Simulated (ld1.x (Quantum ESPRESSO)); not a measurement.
## Logarithmic derivatives: magnesium, TM

magnesium (Mg), norm-conserving Troullier–Martins (Kleinman–Bylander form), made with ld1.x (Quantum ESPRESSO) 7.5 (PW91, scalar-relativistic). Core [Ne], reference 3s2 3p0. Waves: 3s (bound): rc 2.75 bohr; 3p (bound, empty): rc 2.30 bohr; 3d channel at -0.1 Ry: rc 2.60 bohr. Local part: all-electron potential smoothed inside 2.65 bohr (lloc = -1). Core correction: none.

The phase is arctan(r·u′/u) with u = r·R(r), unwrapped; energies in Ry, scanned from -2 to 5 Ry. A pole is an energy at which the radial function vanishes at the test radius. The pseudo phase is shifted by a multiple of π to meet the all-electron one at the reference energy, and phase errors are pseudo minus all-electron; the curves can meet again beyond the range given. Levels narrower than the energy grid can be missing from the lists of poles.

Q: For each channel, where are the poles, and over which energies does the pseudopotential scatter like the atom?

A:

| channel | radius (bohr) | reference energy (Ry) | poles, all-electron | poles, pseudo | unbroken range about the reference energy with phases within 0.05 rad | phase error 1 Ry above the reference energy (rad) |
| --- | --- | --- | --- | --- | --- | --- |
| s | 2.99 | -0.35 | 0.74 | 0.69, 3.46 | below 1.4 | -0.012 |
| p | 2.99 | -0.10 | 1.40 | 1.32 | below 2.0 | -0.012 |
| d | 2.99 | -0.10 | 2.04 | 2.08 | below 3.1 | +0.007 |

Phases in the s channel:

| E (Ry) | all-electron | pseudo |
| --- | --- | --- |
| -2.00 | 1.279 | 1.278 |
| -1.76 | 1.248 | 1.247 |
| -1.52 | 1.205 | 1.204 |
| -1.28 | 1.142 | 1.140 |
| -1.04 | 1.037 | 1.035 |
| -0.80 | 0.836 | 0.833 |
| -0.56 | 0.358 | 0.356 |
| -0.32 | -0.538 | -0.538 |
| -0.08 | -1.109 | -1.111 |
| 0.16 | -1.347 | -1.352 |
| 0.40 | -1.470 | -1.477 |
| 0.64 | -1.547 | -1.558 |
| 0.88 | -1.603 | -1.621 |
| 1.12 | -1.650 | -1.678 |
| 1.36 | -1.694 | -1.740 |
| 1.60 | -1.740 | -1.823 |
| 1.84 | -1.792 | -1.967 |
| 2.08 | -1.860 | -2.341 |
| 2.32 | -1.958 | -3.535 |
| 2.56 | -2.122 | -4.285 |
| 2.80 | -2.447 | -4.508 |
| 3.04 | -3.106 | -4.611 |
| 3.28 | -3.812 | -4.676 |
| 3.52 | -4.177 | -4.725 |
| 3.76 | -4.355 | -4.768 |
| 4.00 | -4.456 | -4.811 |
| 4.24 | -4.521 | -4.860 |
| 4.48 | -4.566 | -4.923 |
| 4.72 | -4.601 | -5.018 |
| 4.96 | -4.628 | -5.192 |

Time and hardware: the calculation behind this took 2.4 s of wall time on one thread (processor not recorded).
